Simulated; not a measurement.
Reaction (formal exchange of groups at a Zn–Cl bond): `C[CH](C)[Zn][Cl]` + `CSC` → `C[S][Zn][CH](C)C` + `CCl`

Computed with an electronic-structure code on PBE0-D4/def2-TZVP structures; ΔE is electronic, products minus reactants. CBS: MP2 limit from def2 TZ/QZ plus the TZ coupled-cluster correction, frozen cores. This one scheme is used for every species. Functionals use def2-TZVPP. B3LYP here is the variant with VWN-RPA as its local correlation; programs differ in this. Scalar relativity is left out up to krypton. One conformer a species, not always the lowest.

`C[CH](C)[Zn][Cl]`:

Cartesian coordinates in Å:
```
C 0.296 -1.085 -0.845
C -0.016 0.304 -0.299
C -1.229 0.278 0.624
Zn 1.539 1.119 0.559
Cl 3.221 2.001 1.488
H 1.121 -1.080 -1.561
H 0.556 -1.788 -0.047
H -0.581 -1.500 -1.359
H -0.241 0.964 -1.146
H -1.512 1.274 0.975
H -1.057 -0.345 1.507
H -2.098 -0.143 0.103
```

`CSC`:

Z-matrix (Å, degrees):
```
C
S 1 1.795
H 1 1.090 2 107.2
H 1 1.092 2 111.2 3 118.7
H 1 1.092 2 111.2 3 -118.7
C 2 1.795 1 99.4 3 -180.0
H 6 1.092 2 111.2 1 61.3
H 6 1.090 2 107.2 1 -180.0
H 6 1.092 2 111.2 1 -61.3
```

`C[S][Zn][CH](C)C`:

Cartesian coordinates in Å:
```
C 2.674 -0.972 2.059
S 2.177 -2.072 0.690
Zn 0.571 -0.940 -0.249
C -0.877 0.060 -1.121
C -2.226 -0.165 -0.447
C -0.559 1.548 -1.233
H 1.862 -0.814 2.767
H 3.491 -1.472 2.580
H 3.038 -0.012 1.695
H -0.929 -0.354 -2.136
H -2.234 0.208 0.582
H -2.508 -1.220 -0.414
H -3.023 0.369 -0.982
H 0.372 1.738 -1.773
H -1.359 2.078 -1.766
H -0.470 2.020 -0.250
```

`CCl`:

```xyz
5

C     0.134   -0.008   -0.058
Cl   -1.491    0.088    0.646
H     0.550   -0.989    0.160
H     0.751    0.770    0.385
H     0.056    0.138   -1.133
```

CCSD(T)/CBS gives +84.9 kJ/mol.

**Question.** Another level gave +82.3 kJ/mol. Which?
A. PBE/def2-TZVPP
B. B3LYP-D4/def2-TZVPP
C. HF/def2-TZVPP
D. B97M-V/def2-TZVPP

**Answer.** B. B3LYP-D4 82.3, PBE 77.9, B97M-V 88.2, HF/def2-TZVPP 95.9 kJ/mol.

Largest T1 diagnostic among the species: 0.013.

In def2-TZVPP, CCSD(T) changes the Hartree–Fock value by −11.9 kJ/mol (the triples alone add −2.5 kJ/mol) and MP2 changes it by −11.0 kJ/mol. From BLYP to BHLYP (50 % exact exchange), in def2-TZVPP and without D4, ΔE moves by +11.6 kJ/mol.

CCSD(T)/CBS has its own doubt, a few kJ/mol, so smaller differences from it don't rank the levels.

Wall-clock times of runs on species here (5 to 16 atoms): PBE0-D4/def2-TZVPP single point (4 runs), 1.3 to 3.6 s each on 2 to 4 threads, plus one NVIDIA H100 GPU for one of the runs; B97M-V/def2-TZVPP single point (4 runs), 3.2 to 8 s each on 2 to 4 threads, plus one NVIDIA H100 GPU for one of the runs; CCSD(T)/def2-TZVPP single point (2 runs), 3 to 27 s each on 2 threads; PBE0-D4/def2-TZVP vibrational analysis (4 runs), 16 s to 3.1 min each on 2 to 4 threads, plus one NVIDIA H100 GPU for one of the runs. The processor was Intel Xeon Platinum 8488C (where recorded). Some hosts and some GPUs were shared with other jobs. The program was a development build.
